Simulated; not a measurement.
Computed with an electronic-structure code on PBE0-D4/def2-TZVP structures; ΔE is electronic, products minus reactants. CBS: MP2 limit from def2 TZ/QZ plus the TZ coupled-cluster correction, frozen cores. DFT in def2-TZVPP. B3LYP here is the variant with VWN-RPA as its local correlation; programs differ in this. Elements past krypton have def2 core potentials. For Mo outer-core shells are correlated without core-valence functions, which leaves a few kJ/mol of doubt a bond. One conformer a species, not always the lowest.

Consider the substitution at a C–C bond: `CCCC(C)CCC` + `[OH][Mo]([OH])([F])([F])([F])[Cl]` → `C[O][Mo]([OH])([F])([F])([F])[Cl]` + `CCCC(C)CC`.

`CCCC(C)CCC`:

Z-matrix (Å, degrees):
```
C
C 1 1.519
H 1 1.094 2 111.1
H 1 1.094 2 111.1 3 -119.5
H 1 1.092 2 111.7 3 120.3
C 2 1.521 1 112.2 3 60.2
H 2 1.095 1 109.2 3 -177.9
H 2 1.095 1 109.3 3 -62.2
C 6 1.531 2 115.9 1 -177.9
H 6 1.097 2 108.8 1 -55.8
H 6 1.096 2 108.6 1 58.7
C 9 1.523 6 111.8 2 68.0
C 9 1.527 6 113.5 2 -57.6
H 9 1.099 6 106.4 2 -175.1
H 12 1.093 9 111.0 6 174.2
H 12 1.093 9 111.5 6 -66.3
H 12 1.093 9 111.4 6 54.1
C 13 1.520 9 115.1 6 -56.5
H 13 1.097 9 109.5 6 67.1
H 13 1.097 9 108.2 6 -178.4
C 18 1.519 13 112.6 9 -175.0
H 18 1.097 13 109.2 9 -52.9
H 18 1.095 13 109.9 9 63.0
H 21 1.094 18 111.1 13 60.0
H 21 1.092 18 111.7 13 -179.7
H 21 1.094 18 111.0 13 -59.5
```

`[OH][Mo]([OH])([F])([F])([F])[Cl]`:

```xyz
9

O    -0.466   -1.043    1.213
Mo   -0.110    0.056   -0.233
O     1.694   -0.256   -0.197
F     0.312    1.535    0.806
F    -0.354   -1.342   -1.394
F    -1.897    0.526    0.023
Cl   -0.212    1.423   -2.061
H    -1.358   -1.118    1.575
H     2.391    0.219    0.267
```

`C[O][Mo]([OH])([F])([F])([F])[Cl]`:

Z-matrix (Å, degrees):
```
Mo
F 1 1.846
O 1 1.794 2 95.0
F 1 1.853 2 92.4 3 -169.2
Cl 1 2.317 2 171.5 3 103.7
O 1 1.871 2 93.5 3 -86.5
F 1 1.846 2 84.3 3 101.4
C 3 1.393 1 144.2 2 -141.4
H 6 0.964 1 119.0 2 -89.4
H 8 1.096 3 108.0 1 -58.8
H 8 1.094 3 108.6 1 60.2
H 8 1.091 3 109.0 1 -179.1
```

`CCCC(C)CC`:

Cartesian coordinates in Å:
```
C 0.222 2.940 -1.544
C 0.763 1.695 -0.861
C -0.339 0.733 -0.447
C 0.136 -0.588 0.152
C 0.899 -0.377 1.453
C -1.052 -1.531 0.340
C -0.685 -2.944 0.761
H -0.340 2.682 -2.446
H -0.454 3.488 -0.882
H 1.025 3.621 -1.836
H 1.456 1.178 -1.535
H 1.351 1.991 0.012
H -0.959 0.514 -1.326
H -1.005 1.231 0.272
H 0.818 -1.056 -0.572
H 1.769 0.266 1.311
H 0.255 0.092 2.203
H 1.260 -1.321 1.867
H -1.737 -1.092 1.076
H -1.610 -1.574 -0.602
H -0.223 -2.971 1.750
H -1.570 -3.584 0.799
H 0.018 -3.394 0.055
```

| level | ΔE (kcal/mol) | difference from CCSD(T)/CBS |
| --- | --- | --- |
| PBE-D4 | 1.0 | 0.4 |
| ωB97M-V | 2.3 | 1.7 |
| B3LYP | -0.1 | -0.7 |
| HF/def2-TZVPP | 0.3 | -0.3 |
| MP2/def2-TZVPP | -1.0 | -1.6 |
| CCSD/def2-TZVPP | 0.9 | 0.3 |
| CCSD(T)/def2-TZVPP | 0.3 | -0.3 |
| MP2/def2-QZVPP | -0.7 | -1.3 |
| HF/CBS(def2) | 0.4 | -0.2 |
| MP2/CBS(def2) | -0.6 | -1.2 |
| CCSD(T)/CBS | 0.6 | 0 |

Largest T1 diagnostic among the species: 0.025, so the coupled-cluster value is less sure than usual.

CCSD(T)/CBS has its own doubt, a few kJ/mol and more with outer-core shells, so smaller differences from it don't rank the levels.

Wall times of runs on species here (9 to 26 atoms): PBE0-D4/def2-TZVPP single point (4 runs), 3.1 to 11 s each on one NVIDIA H100 GPU, with 2 to 6 threads; B97M-V/def2-TZVPP single point (3 runs), 4.6 to 4.9 s each on one NVIDIA H100 GPU, with 2 to 6 threads; wB97M-V/def2-TZVPP single point (4 runs), 5.5 to 19 s each on one NVIDIA H100 GPU, with 2 to 6 threads; MP2/def2-QZVPP single point (4 runs), 6 to 14 s each on one NVIDIA H100 GPU, with 2 to 6 threads; PBE0-D4/def2-TZVP relaxation (4 runs), 9.5 s to 4.3 min each on one NVIDIA H100 GPU, with 2 to 6 threads; PBE0-D4/def2-TZVP vibrational analysis, 1.7 min on one NVIDIA H100 GPU, with 2 threads. The processor was AMD EPYC 7R13 (where recorded). Some hosts and some GPUs were shared, so the times are rough. The program was a development build.
